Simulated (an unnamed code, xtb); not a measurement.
## Two structures of GaGeHOSi+

We compare I, a doublet given by its coordinates, with II, a doublet given by its coordinates. Both are isolated ions in the gas phase, relaxed with PBE0-D3(BJ)/def2-SVP.

I (Å):

```xyz
5

Ga    1.2046   -2.1746   -0.6542
Ge    1.2389    3.1411   -0.1856
O     0.8381   -0.3437   -0.1049
Si    0.3190    1.0110    0.5556
H    -0.7275    0.8627    1.6155
```

Close contacts (Å): Ga1–O3 1.95, Ge2–Si4 2.44, O3–Si4 1.59, Si4–H5 1.50.

II (Å):

```xyz
5

Ga    3.6287    0.2838   -0.3816
Ge   -1.9841    0.8522    0.9685
O     1.7731    0.5526    0.2696
Si    0.2985    0.7627    0.7785
H    -1.0082    0.3108   -0.3880
```

Close contacts (Å): Ga1–O3 1.98, Ge2–Si4 2.29, O3–Si4 1.57, Ge2–H5 1.76, Si4–H5 1.81.

**Question.** Estimate which is lower in electronic energy at CCSD(T)/def2-SVP, and by roughly how much.

**Answer.** Too close to call at this level: CCSD(T)/def2-SVP gives E(II) − E(I) = +2.48 kJ/mol.

Level by level:

```csv
level,geometry,E(II) − E(I) (kJ/mol),departure from the last row (kJ/mol),"job, with rough time for the two"
PBE0-D3(BJ)/def2-SVP,PBE0-D3(BJ)/def2-SVP,−6.65,−9.14,"optimisation, 2 min"
HF/def2-SVP,PBE0-D3(BJ)/def2-SVP,+55.19,+52.71,part of the CCSD(T) run
MP2/def2-SVP,PBE0-D3(BJ)/def2-SVP,−0.60,−3.08,part of the CCSD(T) run
CCSD(T)/def2-SVP,PBE0-D3(BJ)/def2-SVP,+2.48,,"single point, 80 s"
```

The largest departure from CCSD(T)/def2-SVP is that of HF/def2-SVP, 52.71 kJ/mol. Levels run at GFN2-xTB geometries aren't shown.

With harmonic frequencies from PBE0-D3(BJ)/def2-SVP (ideal gas, rigid rotor, one conformer each, 298.15 K, 1 atm): on the last row, ΔE + ΔZPE = −2.50 kJ/mol. A mode under 50 cm⁻¹ makes harmonic enthalpies and free energies unreliable, so none is given.

Open shells are spin-unrestricted. The correlated steps freeze 24 core orbitals; the filled d shell of Ga and Ge is correlated, in a basis made for valence electrons. Programs: unnamed code; the last row on 2 threads of Arm Neoverse V2 on a shared host.
